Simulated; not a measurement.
Task: Ionisation of neutral nobelium, [Rn] 5f14 7s2, to [Rn] 5f14 7s1 as the strength of local exchange is varied. All-electron calculation, Dirac Kohn-Sham, Slater X-alpha exchange (alpha = 2/3 is LDA exchange), no correlation, spin-unpolarised, spherical densities, point nucleus. Program: a radial shooting solver on a logarithmic mesh with Libxc functionals.

| alpha | E(No) (hartree) | exchange (hartree) | IE (eV) | -e of the level emptied (eV) | <r> of it (bohr) |
|---|---|---|---|---|---|
| 0.606 | -36732.5752 | -503.6719 | 5.940 | 3.201 (7s1/2) | 3.876 |
| 0.667 | -36783.3129 | -555.2023 | 6.262 | 3.489 (7s1/2) | 3.808 |
| 0.802 | -36895.8708 | -669.7787 | 7.012 | 4.170 (7s1/2) | 3.666 |
| 1.043 | -37097.7276 | -876.1416 | 8.459 | 5.516 (7s1/2) | 3.441 |
| x | -37000.4213 | -776.5222 | 7.746 | 4.848 (7s1/2) | 3.545 |

Which alpha was used in the last row?

Result: alpha = 0.927. NIST Atomic Spectra Database: 6.626 eV (measured). The Delta-SCF value meets it near alpha = 0.73. Spin polarisation and multiplet splitting are left out, so open shells lie too high by an amount that depends on their filling.

Beside tabulated values, note that spin-unpolarised runs miss the spin-polarisation part of the exchange energy of open shells.

Run times: 10 timed runs behind this needed 0.23 to 0.28 s of wall time each (median 0.25 s), on one thread (processor not recorded).
